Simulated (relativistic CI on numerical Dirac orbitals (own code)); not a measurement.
# Energy levels of Cm⁷⁵⁺

Calculated at this level of theory: Dirac-Coulomb-Breit CI, separate exchange-only KLI orbitals for each configuration, model QED, unscaled Slater integrals (own radial code, finite nucleus).

Configuration list (outside the closed core [Ne]): 3s2 3p6 3d3, 3s2 3p5 3d4, 3s 3p6 3d4, 3s2 3p6 3d2 4s, 3s2 3p6 3d2 4p, 3s2 3p6 3d2 4d, 3s2 3p5 3d3 4s, 3s2 3p6 3d2 4f, 3s2 3p5 3d3 4p, 3s2 3p6 3d 4s 4p, 3s 3p6 3d3 4s, 3s2 3p6 3d2 5s, 3s 3p6 3d3 4p, 3s2 3p6 3d2 5p, 3p6 3d4 4p, 3s2 3p6 3d 4p 4d, 3s2 3p6 3d2 5d, 3s2 3p6 3d2 5f, 3s 3p6 3d2 4s 4p, 3p6 3d5, 3p5 3d6, 3p5 3d5 4s, 3s2 3p6 3d 4s2, 3s2 3p6 4s2 4p, 3s2 3p6 4s2 4d, 3p6 3d4 4s, 3p5 3d4 4s2, 3s2 3p6 3d 4s 4d, 3s2 3p6 4s 4p 4d, 3s2 3p6 4s 4d2, 3s2 3p5 3d 4s2 4d, 3s2 3p6 3d 4p2, 3s2 3p6 4s 4p2, 3s2 3p6 4p3, 3s2 3p6 4p2 4d, 3s2 3p5 3d 4s 4p2, 3s 3p6 3d2 4s2, 3s 3p6 3d 4s2 4p, 3s 3p6 3d 4s2 4d. Double excitations out of closed p, d and f shells are left out; levels of such configurations are missing from the list, as are those of other unlisted configurations, and high levels can miss mixing partners. These lack a partner that the ground configuration has and come out too high: 3s2 3p5 3d3 4p.

The lowest level is 3s2 3p6 3d3 2D_3/2, with 43 % of that term; Hund's rules for 3s2 3p6 3d3 give 4F with J = 3/2, of which the calculation keeps J, while another term leads.

```
No.  Configuration  Term     J   E (eV)    %  Lifetime (s)        jj configuration (%)
  1    3s2 3p6 3d3    2D   3/2    0.000   43                             3d3/2^3 (100)
  2    3s2 3p6 3d3    4F   5/2  237.969   78      6.81e-09         3d3/2^2 3d5/2 (100)
  3    3s2 3p6 3d3    4P   3/2  246.480   38      8.72e-09         3d3/2^2 3d5/2 (100)
  4    3s2 3p6 3d3    2H   9/2  249.715   50                       3d3/2^2 3d5/2 (100)
  5    3s2 3p6 3d3    2G   7/2  251.819   51      1.37e-05         3d3/2^2 3d5/2 (100)
  6    3s2 3p6 3d3    4P   1/2  254.201   55      2.39e-08         3d3/2^2 3d5/2 (100)
  7    3s2 3p6 3d3    2D   5/2  290.305   53      1.18e-07          3d3/2^2 3d5/2 (99)
  8    3p5 3d4(1S)   2P°   3/2  409.186   20      3.17e-11        3p3/2^3 3d3/2^4 (99)
  9    3s2 3p6 3d3    4F   7/2  487.453   73      4.14e-09         3d3/2 3d5/2^2 (100)
 10    3s2 3p6 3d3    4F   9/2  493.811   47      6.92e-09         3d3/2 3d5/2^2 (100)
 11    3s2 3p6 3d3    4P   3/2  502.998   40      3.84e-09         3d3/2 3d5/2^2 (100)
 12    3s2 3p6 3d3    2H  11/2  505.795  100      1.89e-08         3d3/2 3d5/2^2 (100)
 13    3s2 3p6 3d3    2P   1/2  507.113   55      5.64e-09         3d3/2 3d5/2^2 (100)
 14    3s2 3p6 3d3    4P   5/2  507.500   46      6.62e-09          3d3/2 3d5/2^2 (99)
 15    3s2 3p6 3d3    2F   7/2  520.384   73      1.47e-08         3d3/2 3d5/2^2 (100)
 16    3s2 3p6 3d3    2F   5/2  522.600   49      1.07e-08         3d3/2 3d5/2^2 (100)
 17    3s2 3p6 3d3    2D   3/2  553.403   85      9.17e-09         3d3/2 3d5/2^2 (100)
 18    3p5 3d4(3P)   4D°   5/2  637.960   30      2.86e-11  3p3/2^3 3d3/2^3 3d5/2 (99)
 19    3p5 3d4(5D)   4P°   1/2  648.879   27      1.35e-11  3p3/2^3 3d3/2^3 3d5/2 (99)
 20    3p5 3d4(3P)   2D°   3/2  649.912   25      4.24e-11  3p3/2^3 3d3/2^3 3d5/2 (99)
 21    3p5 3d4(3F)   4F°   9/2  651.412   26      3.69e-11  3p3/2^3 3d3/2^3 3d5/2 (99)
 22    3p5 3d4(1D)   2F°   7/2  652.502   27      3.07e-11  3p3/2^3 3d3/2^3 3d5/2 (99)
 23    3p5 3d4(1G)   2H°  11/2  655.132   31      6.18e-11  3p3/2^3 3d3/2^3 3d5/2 (99)
 24    3s2 3p5 3d4   2F°   7/2  661.378   21      2.35e-11  3p3/2^3 3d3/2^3 3d5/2 (99)
 25    3p5 3d4(3F)   2F°   5/2  669.591   24      1.83e-11  3p3/2^3 3d3/2^3 3d5/2 (99)
 26    3p5 3d4(3F)   4D°   3/2  676.900   21      1.92e-11  3p3/2^3 3d3/2^3 3d5/2 (98)
 27    3p5 3d4(3F)   2G°   9/2  680.156   32      6.70e-11  3p3/2^3 3d3/2^3 3d5/2 (99)
 28    3p5 3d4(3F)   4D°   5/2  680.316   24      4.11e-11  3p3/2^3 3d3/2^3 3d5/2 (99)
 29    3p5 3d4(1F)   2F°   7/2  686.591   25      4.06e-11  3p3/2^3 3d3/2^3 3d5/2 (99)
 30    3p5 3d4(5D)   4D°   1/2  711.047   41      2.59e-13  3p3/2^3 3d3/2^3 3d5/2 (99)
```

Energies count from the lowest computed level; ° marks odd parity; lifetimes are radiative, by E1, M1, E2, M2, E3 decay to levels of this space only; some are left blank where a channel outside the calculation adds to the decay or the decay crosses a small, uncertain gap. Percentages are summed over parent terms; the parents shown are those of the largest component, closed shells are left out there. Filled j subshells are mostly left out of the jj labels.

The mean weight of the leading LS term, summed over parents, in these 30 levels is 44 %, and that of the leading jj configuration (from the same eigenvectors) 99 %, so jj coupling describes them better and the LS labels are nominal.

At this charge energies of transitions that change n are usually good to better than 1 %, and those within a shell (Δn = 0) to a few per cent.

LS names give the leading component of a level, which can be under half, so a name can repeat, a term be missing and a line seem to break the LS rules.

Time and hardware: the calculation behind this took 2.3 s of wall time on one thread of AMD EPYC 9R45 (Zen 5). The host was shared, so the time is rough.
